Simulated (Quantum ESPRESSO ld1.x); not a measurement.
The numbers below are computed, except where a source is named.
K12+, configuration [He] 2s2 2p3 (the NIST ground configuration). Code: ld1.x of Quantum ESPRESSO 7.5. Model: Dirac Kohn-Sham, PBE, spin-unpolarised, spherical densities, point nucleus; open shells are shared between the two j in proportion to 2j + 1; speed of light set to 116.481 atomic units (0.85 times the physical value, a model run).

Normalised radial functions P(r) = r R(r) (large component), r in bohr:

| r | 1s1/2 | 2p3/2 |
|---|---|---|
| 0.002641 | 0.4235 | 0.0017 |
| 0.003305 | 0.5217 | 0.0026 |
| 0.004101 | 0.6359 | 0.0040 |
| 0.005131 | 0.7777 | 0.0062 |
| 0.006419 | 0.9466 | 0.0095 |
| 0.008031 | 1.1451 | 0.0147 |
| 0.009967 | 1.3660 | 0.0222 |
| 0.01247 | 1.6248 | 0.0339 |
| 0.0156 | 1.9099 | 0.0514 |
| 0.01936 | 2.2011 | 0.0763 |
| 0.02422 | 2.5044 | 0.1140 |
| 0.03031 | 2.7853 | 0.1684 |
| 0.03791 | 3.0107 | 0.2455 |
| 0.04705 | 3.1387 | 0.3474 |
| 0.05887 | 3.1391 | 0.4880 |
| 0.07365 | 2.9736 | 0.6684 |
| 0.09141 | 2.6480 | 0.8792 |
| 0.1144 | 2.1632 | 1.1258 |
| 0.1431 | 1.5938 | 1.3768 |
| 0.179 | 1.0334 | 1.5924 |
| 0.2221 | 0.5859 | 1.7177 |
| 0.2779 | 0.2683 | 1.7107 |
| 0.3477 | 0.0963 | 1.5365 |
| 0.4315 | 0.0269 | 1.2288 |
| 0.5399 | 0.0050 | 0.8368 |
| 0.6754 | 0.0006 | 0.4709 |
| 0.845 | 0.0000 | 0.2088 |
| 1.049 | 0.0000 | 0.0717 |
| 1.312 | 0.0000 | 0.0164 |
| 1.641 | 0.0000 | 0.0024 |
| 2.037 | 0.0000 | 0.0002 |
| 2.549 | 0.0000 | 0.0000 |

1s1/2: eigenvalue -4001.9 eV, 0 radial nodes, <r> = 0.0806 bohr, 90 % of the charge inside 0.144 bohr. 2p3/2: eigenvalue -672.73 eV, 0 radial nodes, <r> = 0.317 bohr, 90 % of the charge inside 0.514 bohr.

Run time: the run behind this took 0.63 s on one thread (processor not recorded).
